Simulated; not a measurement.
System: sum formula H2BO2 (charge 0, doublet). It need not be the lowest isomer of its formula. SMILES: O[B]O

Atoms: B1, O2, O3, H4, H5. Bonds: B1-O2, B1-O3, O2-H4, O3-H5. The values are for the planar C2v conformer with both hydrogens pointing inward (both H-O-B-O dihedrals 0°), which need not be the lowest conformer.

Optimised bond lengths (Å) and angles (degrees) at several levels: SVWN5/def2-TZVP with the program; PBE/def2-TZVP with the program; B3LYP-D3(BJ)/def2-TZVP with the program; wB97X-V/def2-TZVP with the program; MP2/def2-TZVP with the program.

```json
[
 {"coordinate": "B1-O2", "SVWN5/def2-TZVP": "1.336", "PBE/def2-TZVP": "1.354", "B3LYP-D3(BJ)/def2-TZVP": "1.348", "wB97X-V/def2-TZVP": "1.354", "MP2/def2-TZVP": "1.358"},
 {"coordinate": "O2-H4", "SVWN5/def2-TZVP": "0.985", "PBE/def2-TZVP": "0.982", "B3LYP-D3(BJ)/def2-TZVP": "0.971", "wB97X-V/def2-TZVP": "0.967", "MP2/def2-TZVP": "0.969"},
 {"coordinate": "O2-B1-O3", "SVWN5/def2-TZVP": "130.7", "PBE/def2-TZVP": "130.8", "B3LYP-D3(BJ)/def2-TZVP": "129.9", "wB97X-V/def2-TZVP": "128.6", "MP2/def2-TZVP": "128.8"},
 {"coordinate": "B1-O2-H4", "SVWN5/def2-TZVP": "116.7", "PBE/def2-TZVP": "115.9", "B3LYP-D3(BJ)/def2-TZVP": "117.0", "wB97X-V/def2-TZVP": "116.2", "MP2/def2-TZVP": "115.2"}
]
```
